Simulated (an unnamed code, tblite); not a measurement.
Cost and result up the ladder for Hf(C5H4Me)Me3 (C₉H₁₆Hf) (26 atoms). Charge 0, multiplicity 1. Geometry: r2SCAN-D4/def2-SVP.

Cartesian coordinates in Å:
```
Hf -0.604 0.425 0.097
C 1.472 -1.045 -0.127
C 2.043 -1.328 -1.483
C 1.823 0.040 0.728
C 1.071 -0.075 1.930
C 0.247 -1.223 1.824
C 0.491 -1.820 0.554
H 1.347 -1.914 -2.100
H 2.977 -1.910 -1.394
H 2.287 -0.400 -2.023
H 2.548 0.821 0.496
H 1.101 0.615 2.774
H -0.462 -1.575 2.575
H 0.009 -2.717 0.162
C 0.143 2.301 -0.850
H 0.876 2.159 -1.665
H 0.591 3.015 -0.134
H -0.738 2.807 -1.298
C -2.161 1.082 1.552
H -2.854 1.760 1.012
H -1.781 1.642 2.426
H -2.772 0.247 1.943
C -1.738 -0.610 -1.521
H -2.309 -1.497 -1.189
H -1.127 -0.923 -2.388
H -2.479 0.123 -1.903
```

The unnamed code on 2 threads of AMD EPYC 7R13 on a shared host and a share (18 GiB) of an NVIDIA H100 80GB HBM3; xTB runs through tblite on one thread. Times are rough, summed over both states, and most runs start from the orbitals of an earlier one. PBE0-D4/def2-TZVP serves as the yardstick here, not as an exact answer. The other state is a triplet.

In the def2 sets Hf takes a core potential; there is no spin–orbit coupling. The xTB rows come from tblite. Single mean-field runs in def2-TZVP are fitted with def2-universal-jkfit. HOMO above LUMO, or a gap near zero within one spin, warns that the state may not be the lowest or that an electron is smeared out.

xTB has no spin-polarisation term.

```tsv
level	functions	wall time	vertical triplet (eV)	difference from PBE0-D4/def2-TZVP (eV)	remarks
GFN2-xTB	61	–	2.15	-2.36	–
GFN1-xTB	77	–	2.82	-1.70	–
PBE0-D4/def2-TZVP	415	35 s	4.51	0.00	–
r2SCAN-D4/def2-TZVP (with forces)	415	42 s	4.27	-0.24	gap within one spin near zero (triplet)
PBE-D4/def2-TZVP	415	43 s	4.07	-0.45	gap within one spin near zero (triplet)
```
